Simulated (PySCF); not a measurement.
trans-1,3,3,3-tetrafluoropropene (C₃H₂F₄), SMILES F/C=C/C(F)(F)F.

Geometry optimised at ωB97X-D3(BJ)/def2-SVP.

Two levels are set side by side: PBE/def2-TZVP (PySCF) and ωB97X/def2-TZVP (PySCF). Same geometry, gas phase. Differences are taken from unrounded values.

| quantity | ωB97X |
|---|---|
| orbital gap (eV) | 12.52 |
| highest occupied level (eV) | -10.95 |
| lowest empty level (eV) | 1.57 |
| dipole moment (D) | 1.18 |
| mean polarisability (bohr³) | 38.1 |

Q: What does PBE give, and how far is it from ωB97X? (Estimate from the structure and the level; the computed values follow.)

A: 
| quantity | PBE | PBE minus ωB97X |
|---|---|---|
| orbital gap (eV) | 5.48 | -7.04 |
| highest occupied level (eV) | -7.20 | 3.75 |
| lowest empty level (eV) | -1.72 | -3.29 |
| dipole moment (D) | 1.14 | -0.03 |
| mean polarisability (bohr³) | 39.7 | 1.6 |

Without exact exchange PBE keeps part of each electron's self-repulsion, which lifts occupied levels and narrows the gap. PBE's more diffuse valence density responds more strongly to a field. Differences between two approximate levels are no errors against the true value.

Rough cost on one machine, each run with all the roots and properties that it gave: ωB97X against PBE within a factor of 2.
